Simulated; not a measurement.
Someone proposes this structure and relaxes it. C2H9FSi2 (intended: SMILES C[Si](C)(F)[SiH3]), all coordinates scaled by 0.85.

```xyz
14

C      0.8655    -1.2628    -0.2539
Si     0.2339     0.0350     0.4045
C      0.7152     1.3208    -0.3904
F      0.6535     0.1316     1.7714
Si    -1.6585    -0.0791     0.3292
H      0.5880    -1.3255    -1.1529
H      0.5773    -2.0264     0.2183
H      1.8061    -1.2070    -0.2181
H      0.3377     2.0912     0.0007
H      0.4378     1.2562    -1.2893
H      1.6556     1.3782    -0.3547
H     -2.0186    -0.1632    -0.8646
H     -2.0374    -1.0932     0.9536
H     -2.1560     0.9442     0.8460
```
Charge 0, spin multiplicity 1.

Where does a relaxation with PBE/def2-TZVP, restricted take it?

After 10 energy evaluations the energy has fallen by 1087.1 kJ/mol and the intended bonds are there. The end point (Cs): minimum.

Final geometry:
```xyz
14

C      1.0784    -1.5075    -0.2956
Si     0.2956     0.0394     0.4198
C      0.8985     1.5827    -0.4589
F      0.7668     0.1494     1.9822
Si    -2.0628    -0.0980     0.4178
H      0.7839    -1.6417    -1.3475
H      0.7708    -2.4047     0.2599
H      2.1762    -1.4381    -0.2552
H      0.4858     2.4916     0.0013
H      0.5969     1.5707    -1.5173
H      1.9967     1.6454    -0.4181
H     -2.5653    -0.2017    -0.9918
H     -2.5402    -1.3050     1.1655
H     -2.6812     1.1175     1.0375
```

Bonds are judged by distance (1.2 times the sum of covalent radii, 1.32 for bridging hydrogen, 1.5 where pieces are held stiffly; atoms across a flat four-ring of two O, N, S or halogen bridges, and doubly bridged s-block atoms, are not joined).
